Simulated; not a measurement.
`C=COBO` + `CC(C)CCO` → `OBCCO` + `C=COC(C)C`  (formal exchange of groups at a B–O bond)

Computed with an electronic-structure code on PBE0-D4/def2-TZVP structures; ΔE is electronic, products minus reactants. CBS: MP2 limit from def2 TZ/QZ plus the TZ coupled-cluster correction, frozen cores. Functionals use def2-TZVPP. B3LYP here is the variant with VWN-RPA as its local correlation; programs differ in this. One conformer a species, not always the lowest.

```csv
level,ΔE (kJ/mol),difference from CCSD(T)/CBS
PBE0-D4,134.2,-6.5
B3LYP-D4,136.0,-4.7
ωB97X-V,134.6,-6.1
ωB97M-V,137.6,-3.1
PBE,127.6,-13.1
PBE0,133.1,-7.6
SCS-MP2/def2-TZVPP,143.5,2.8
CCSD(T)/def2-TZVPP,141.2,0.5
SCS-MP2/def2-QZVPP,143.5,2.8
HF/CBS(def2),144.0,3.3
CCSD(T)/CBS,140.7,0
```

Largest T1 diagnostic among the species: 0.013.

From PBE to PBE0 (25 % exact exchange), in def2-TZVPP and without D4, ΔE moves by +5.5 kJ/mol.

CCSD(T)/CBS has its own doubt, a few kJ/mol and more with outer-core shells, so smaller differences from it don't rank the levels.

Wall-clock times of runs on species here: PBE0-D4/def2-TZVP vibrational analysis (2 runs), 2.5 to 2.6 min each. They ran on 2 threads of AMD EPYC 7R13 or Arm Neoverse V2, plus one NVIDIA H100 GPU for one of the runs. Shared hosts and GPUs; development build.
